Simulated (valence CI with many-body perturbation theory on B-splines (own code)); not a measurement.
Energy levels of Lr20+

Method: valence CI with perturbative core correlation (CI+MBPT): five valence electrons over a frozen Dirac-Fock core [Xe] 4f14 5d10, a basis of 7 s, 7 p, 7 d, 7 f, 4 g, 2 h functions for each j, with the one-electron correlation potential Σ1, the two-electron term Σ2, the three-electron term Σ3, Breit, model QED; selected CI, second order for the rest, scaled by the run's own slope (own B-spline code, finite nucleus).

No measured levels were compared; by estimate terms of the open shell hold to a few per cent of their energy, and close levels can change places. Among the levels kept, up to 1500 cm⁻¹ of a level comes from second order outside the variational space, and about a tenth of that is noise between levels of different J, which matters for small intervals.

Levels 46 to 90 of 212, with energies above the lowest level, (5f5/2^3 6s^2) J=9/2. "Leading %" is the weight of the configuration and term that name the level; weights of strongly mixed levels are sums over their largest components and can fall short. In the jj column 3d3/2^4 stands for four electrons in 3d with j = 3/2. Lifetimes count E1, E2, E3, M1 and M2 decay at the calculated energies, and are blank where another channel may lead or the interval is too uncertain; long ones can be off by a factor of two.

| No. | Configuration | Term | J | E (cm⁻¹) | Leading % | g | Lifetime | Leading jj |
| --- | --- | --- | --- | --- | --- | --- | --- | --- |
| 46 | 5f2 6s2 6p | 4H° | 9/2 | 158140 | 28 | 1.037 | 1.18 ms | 5f5/2 5f7/2 6s^2 6p1/2 (98 %) |
| 47 | 5f2 6s2 6p | 4G° | 7/2 | 161340 | 36 | 1.041 | 1.19 ms | 5f5/2 5f7/2 6s^2 6p1/2 (97 %) |
| 48 | 5f4 6s | 6I | 9/2 | 162670 | 58 | 0.885 | 1.52 μs | 5f5/2^4 6s (57 %) |
| 49 | 5f3 6s2 | 2F° | 5/2 | 163390 | 73 | 0.929 | 749 μs | 5f5/2 5f7/2^2 6s^2 (58 %) |
| 50 | 5f3 6s2 | 2F° | 7/2 | 165230 | 71 | 1.112 | 383 μs | 5f7/2^3 6s^2 (70 %) |
| 51 | 5f2 6s2 6p | 4F° | 5/2 | 165560 | 26 | 1.063 | 1.11 ms | 5f5/2 5f7/2 6s^2 6p1/2 (76 %) |
| 52 | 5f2 6s2 6p | 4D° | 1/2 | 170490 | 44 | 0.707 | 1.06 ms | 5f5/2^2 6s^2 6p1/2 (91 %) |
| 53 | 5f2 6s2 6p | 2H° | 9/2 | 170710 | 30 | 1.049 | 668 μs | 5f5/2 5f7/2 6s^2 6p1/2 (97 %) |
| 54 | 5f4 6s | 4F | 3/2 | 173570 | 35 | 0.593 | 152 ns | 5f5/2^4 6s (83 %) |
| 55 | 5f2 6s2 6p | 2F° | 7/2 | 174500 | 34 | 1.103 | 600 μs | 5f5/2 5f7/2 6s^2 6p1/2 (95 %) |
| 56 | 5f4 6s | 6F | 5/2 | 176990 | 22 | 1.198 | 111 ns | 5f5/2^4 6s (78 %) |
| 57 | 5f4 6s | 6I | 11/2 | 178630 | 78 | 1.038 | 8.17 μs | 5f5/2^3 5f7/2 6s (76 %) |
| 58 | 5f2 6s2 6p | 2I° | 13/2 | 178950 | 37 | 1.058 | 1.34 ms | 5f5/2 5f7/2 6s^2 6p1/2 (82 %) |
| 59 | 5f2 6s2 6p | 2D° | 3/2 | 179980 | 28 | 1.208 |  | 5f5/2 5f7/2 6s^2 6p1/2 (90 %) |
| 60 | 5f2 6s2 6p | 4G° | 11/2 | 183190 | 43 | 1.155 | 955 μs | 5f5/2 5f7/2 6s^2 6p1/2 (62 %) |
| 61 | 5f2 6s2 6p | 4P° | 1/2 | 185340 | 45 | 1.708 | 1.05 ms | 5f5/2 5f7/2 6s^2 6p1/2 (98 %) |
| 62 | 5f4 6s | 6I | 9/2 | 186290 | 28 | 0.996 | 241 ns | 5f5/2^3 5f7/2 6s (49 %) |
| 63 | 5f4 6s | 6F | 1/2 | 186870 | 74 | -0.474 | 604 ns | 5f5/2^3 5f7/2 6s (90 %) |
| 64 | 5f2 6s2 6p | 2F° | 5/2 | 188800 | 29 | 1.089 | 517 μs | 5f5/2 5f7/2 6s^2 6p1/2 (90 %) |
| 65 | 5f4 6s | 6I | 13/2 | 189600 | 65 | 1.104 | 3.67 μs | 5f5/2^3 5f7/2 6s (57 %) |
| 66 | 5f4 6s | 4G | 7/2 | 191110 | 28 | 1.016 | 246 ns | 5f5/2^3 5f7/2 6s (76 %) |
| 67 | 5f4 6s | 6F | 3/2 | 191490 | 41 | 0.679 | 305 ns | 5f5/2^3 5f7/2 6s (86 %) |
| 68 | 5f4 6s | 6G | 5/2 | 194200 | 46 | 0.907 | 223 ns | 5f5/2^3 5f7/2 6s (90 %) |
| 69 | 5f4 6s | 6I | 15/2 | 196590 | 40 | 1.122 | 9.41 μs | 5f5/2^3 5f7/2 6s (66 %) |
| 70 | 5f4 6s | 6F | 7/2 | 197120 | 40 | 1.267 | 217 ns | 5f5/2^3 5f7/2 6s (81 %) |
| 71 | 5f4 6s | 6S | 5/2 | 199200 | 41 | 1.621 | 1.40 μs | 5f5/2^3 5f7/2 6s (77 %) |
| 72 | 5f4 6s | 4I | 9/2 | 199620 | 46 | 0.998 | 503 ns | 5f5/2^3 5f7/2 6s (91 %) |
| 73 | 5f2 6s2 6p | 4D° | 3/2 | 199920 | 38 | 1.303 |  | 5f5/2 5f7/2 6s^2 6p1/2 (95 %) |
| 74 | 5f2 6s2 6p | 2F° | 7/2 | 201460 | 32 | 1.189 | 603 μs | 5f7/2^2 6s^2 6p1/2 (98 %) |
| 75 | 5f4 6s | 4K | 11/2 | 201550 | 50 | 0.910 | 656 ns | 5f5/2^3 5f7/2 6s (87 %) |
| 76 | 5f4 6s | 4K | 17/2 | 202650 | 35 | 1.148 | 1.10 μs | 5f5/2^3 5f7/2 6s (70 %) |
| 77 | 5f2 6s2 6p | 2H° | 11/2 | 204880 | 45 | 1.062 |  | 5f7/2^2 6s^2 6p1/2 (62 %) |
| 78 | 5f4 6s | 4L | 13/2 | 206170 | 47 | 0.917 | 1.15 μs | 5f5/2^3 5f7/2 6s (76 %) |
| 79 | 5f4 6s | 6D | 1/2 | 207090 | 51 | 2.855 | 585 ns | 5f5/2^4 6s (70 %) |
| 80 | 5f2 6s2 6p | 2G° | 9/2 | 207290 | 34 | 1.083 |  | 5f7/2^2 6s^2 6p1/2 (97 %) |
| 81 | 5f4 6s | 2G | 7/2 | 207540 | 27 | 0.941 | 256 ns | 5f5/2^3 5f7/2 6s (64 %) |
| 82 | 5f4 6s | 4G | 11/2 | 208970 | 27 | 1.207 | 173 ns | 5f5/2^3 5f7/2 6s (60 %) |
| 83 | 5f4 6s | 4M | 15/2 | 209110 | 43 | 0.945 | 418 ns | 5f5/2^3 5f7/2 6s (83 %) |
| 84 | 5f2 6s2 6p | 2K° | 13/2 | 209370 | 36 | 1.050 | 403 μs | 5f7/2^2 6s^2 6p1/2 (81 %) |
| 85 | 5f4 6s | 4F | 3/2 | 209980 | 34 | 0.579 | 127 ns | 5f5/2^3 5f7/2 6s (79 %) |
| 86 | 5f4 6s | 4G | 5/2 | 210770 | 47 | 0.868 | 132 ns | 5f5/2^3 5f7/2 6s (80 %) |
| 87 | 5f4 6s | 6F | 9/2 | 212020 | 40 | 1.309 | 204 ns | 5f5/2^2 5f7/2^2 6s (49 %) |
| 88 | 5f4 6s | 2F | 5/2 | 213000 | 25 | 1.050 | 73.0 ns | 5f5/2^3 5f7/2 6s (60 %) |
| 89 | 5f4 6s | 4P | 3/2 | 215300 | 19 | 1.260 | 509 ns | 5f5/2^3 5f7/2 6s (82 %) |
| 90 | 5f4 6s | 4I | 9/2 | 217560 | 30 | 0.999 | 141 ns | 5f5/2^3 5f7/2 6s (84 %) |

Where two levels of one J and parity lie close, their mixing, g and order are uncertain.

The run behind this took 30 min of wall time on one thread of Intel Xeon at 2.3 GHz. The host was shared, so the time is rough.
